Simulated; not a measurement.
Reactions of `CO[Si](C)(F)[SeH]`.

Computed with an electronic-structure code on PBE0-D4/def2-TZVP structures; ΔE is electronic, products minus reactants. CBS: MP2 limit from def2 TZ/QZ plus the TZ coupled-cluster correction, frozen cores. This one scheme is used for every species. Functionals use def2-TZVPP. B3LYP here is the variant with VWN-RPA as its local correlation; programs differ in this. Open shells (•) are unrestricted, without spin–orbit coupling. For Ge, Se outer-core shells are correlated without core-valence functions, which leaves a few kJ/mol of doubt a bond. Scalar relativity is left out up to krypton. Each species was taken in one conformer, which may not be the lowest.

```csv
reaction,B3LYP-D4 (kJ/mol),CCSD/CBS(def2) (kJ/mol),PBE0-D4 (kJ/mol)
`CO[Si](C)(F)[SeH]` + H₂O → `CO[Si](C)(O)F` + H₂Se,-58,-56,-49
`CO[Si](C)(F)[SeH]` + HCl → `C[Si](F)(Cl)[SeH]` + CH₃OH,9,8,1
`CO[Si](C)(F)[SeH]` + H₂ → `CO[SiH](C)[SeH]` + H–F,132,127,122
`CO[Si](C)(F)[SeH]` + NH₃ → `CO[Si](C)(N)F` + H₂Se,-9,-8,-3
`CO[Si](C)(F)[SeH]` → `[CH3]`• + `CO[Si](F)[SeH]`•,387,407,396
`CO[Si](C)(F)[SeH]` → `CO[Si]F` + `C[SeH]`,245,260,267
`CO[Si](C)(F)[SeH]` + HCl → `CO[Si](F)(Cl)[SeH]` + CH₄,-99,-97,-97
`CO[Si](C)(F)[SeH]` → `C[O]`• + `C[Si](F)[SeH]`•,482,515,482
`CO[Si](C)(F)[SeH]` + GeH₄ → `CO[Si](C)(F)[GeH3]` + H₂Se,54,58,54
`CO[Si](C)(F)[SeH]` → `C[SiH](F)[SeH]` + `C=O`,212,220,225
```

(1) Give the CCSD(T)/CBS values in the same order. (An estimate is asked.)

Largest T1 diagnostic: 0.019, for `C[O]`•.

Answers

(1) Computed: -52, 8, 128, -5, 414, 261, -97, 523, 58, 219 kJ/mol.

Wall times of runs on species here (2 to 15 atoms): PBE0-D4/def2-TZVPP single point (24 runs), 0.05 to 17 s each on 2 to 4 threads, plus one NVIDIA H100 GPU for 6 of the runs; PBE0-D4/def2-TZVP vibrational analysis (18 runs), 0.15 s to 5.4 min each on 2 to 4 threads, plus one NVIDIA H100 GPU for 2 of the runs. They ran on various AMD EPYC and Arm Neoverse processors (where recorded). Some hosts and some GPUs were shared, so the times are rough. The program was a development build.
